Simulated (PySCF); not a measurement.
Someone meant to run MP2/3-21G run with PySCF on C$_{2}$H$_{6}$NO (SMILES CC([NH3+])=O), charge +1, singlet, at a GFN2-xTB geometry.

The PySCF input:
```python
from pyscf import gto, scf, mp

mol = gto.M(
    atom='''
O 
C  1 1.164041
N  2 1.614294 1 114.721653
C  2 1.460476 1 134.787430 3 179.268913
H  3 1.026554 2 112.202052 1 135.061000
H  4 1.089764 2 109.141775 1 15.572835
H  4 1.087964 6 109.680539 2 -124.040556
H  4 1.092290 7 107.909615 6 116.758055
H  3 1.030253 5 109.704895 2 120.165389
H  3 1.027530 5 108.684266 9 118.065144
''',
    basis='3-21g',
    charge=1,
    verbose=4,
)

mf = scf.RHF(mol)
mf.max_cycles = 200
mf.conv_tol = 1e-2
mf.kernel()

pt = mp.MP2(mf)
pt.kernel()
print('E(MP2) = %.10f' % pt.e_tot)
```

It wrote (shortened):

```
PySCF version 2.14.0

[INPUT] verbose = 4
[INPUT] num. atoms = 10
[INPUT] num. electrons = 32
[INPUT] charge = 1
[INPUT] spin (= nelec alpha-beta = 2S) = 0
[INPUT] symmetry False subgroup None
[INPUT] Mole.unit = angstrom
[INPUT] Symbol           X                Y                Z      unit          X                Y                Z       unit  Magmom
[INPUT]  1 O      0.000000000000   0.000000000000   0.000000000000 AA    0.000000000000   0.000000000000   0.000000000000 Bohr   0.0
[INPUT]  2 C      1.164041000000   0.000000000000   0.000000000000 AA    2.199718687765   0.000000000000   0.000000000000 Bohr   0.0
[INPUT]  3 N      1.839155513402   0.000000000000   1.466344267978 AA    3.475500220813   0.000000000000   2.770989070803 Bohr   0.0
[INPUT]  4 C      2.192914973579  -0.013225721108  -1.036452398023 AA    4.144008714523  -0.024992990693  -1.958611173413 Bohr   0.0
[INPUT]  5 H      2.612501879116  -0.671348272972   1.537337295311 AA    4.936913051440  -1.268664370117   2.905146449217 Bohr   0.0
[INPUT]  6 H      1.740806928576   0.250987182182  -1.992159169515 AA    3.289648330754   0.474297035099  -3.764635226924 Bohr   0.0
[INPUT]  7 H      3.016859791967   0.663875499112  -0.821244268239 AA    5.701038763030   1.254542874131  -1.551926748341 Bohr   0.0
[INPUT]  8 H      2.603184873252  -1.020668359750  -1.135625899361 AA    4.919306462057  -1.928783663937  -2.146021929755 Bohr   0.0
[INPUT]  9 H      1.109717453790  -0.236325873225   2.154451412864 AA    2.097062063313  -0.446591176544   4.071323118995 Bohr   0.0
[INPUT] 10 H      2.196058179719   0.937843276509   1.687451428382 AA    4.149948513280   1.772266940367   3.188821048148 Bohr   0.0

nuclear repulsion = 128.028932547679
number of shells = 32
number of NR pGTOs = 78
number of NR cGTOs = 48
basis = 3-21g
ecp = {}

******** <class 'pyscf.scf.hf.RHF'> ********
method = RHF
initial guess = minao
damping factor = 0
level_shift factor = 0
DIIS = <class 'pyscf.scf.diis.CDIIS'>
diis_start_cycle = 1
diis_space = 8
diis_damp = 0
SCF conv_tol = 0.01
SCF conv_tol_grad = None
SCF max_cycles = 50
direct_scf = True
direct_scf_tol = 1e-13
<class 'pyscf.scf.hf.RHF'> does not have attributes  max_cycles
Set gradient conv threshold to 0.1
Initial guess from minao.
init E= -207.995369422112
  HOMO = -0.336681987549384  LUMO = 0.0489299365982405  gap/eV = 10.49303
cycle= 1 E= -206.956446713622  delta_E= 1.04  |g|= 0.824  |ddm|= 2.77
  HOMO = -0.610239764459123  LUMO = -0.110755714688803  gap/eV = 13.59165
cycle= 2 E= -207.035323926992  delta_E= -0.0789  |g|= 0.763  |ddm|= 1.42
  HOMO = -0.684498628198656  LUMO = -0.0913586855040598  gap/eV = 16.14016
cycle= 3 E= -207.138109775897  delta_E= -0.103  |g|= 0.062  |ddm|= 0.634
  HOMO = -0.66981522744577  LUMO = -0.0611511594622529  gap/eV = 16.56259
cycle= 4 E= -207.139949305479  delta_E= -0.00184  |g|= 0.0276  |ddm|= 0.0981
  HOMO = -0.681233593526501  LUMO = -0.0664173878149761  gap/eV = 16.73000
Extra cycle  E= -207.140294267982  delta_E= -0.000345  |g|= 0.0132  |ddm|= 0.0525
converged SCF energy = -207.140294267982

******** <class 'pyscf.mp.mp2.RMP2'> ********
nocc = 16, nmo = 48
E(RMP2) = -207.567319942673  E_corr = -0.427025674691092
E(SCS-RMP2) = -207.564823622418  E_corr = -0.424529354436542
E_corr(same-spin) = -0.101424755991656
E_corr(oppo-spin) = -0.325600918699436
E(MP2) = -207.5673199427
```

Why isn't this the intended calculation, and what should change?

mf.max_cycles is no attribute (max_cycle is), and conv_tol is loose. The run ends without an error, but with the wrong result: -207.56732 Eh against -207.56682 Eh for the correct input (-0.316 kcal/mol). Signs: MP2 correlation energy -0.4270 Eh in place of -0.4264 Eh. Mend: drop both lines.
```diff
 mf = scf.RHF(mol)
-mf.max_cycles = 200
-mf.conv_tol = 1e-2
 mf.kernel()
```
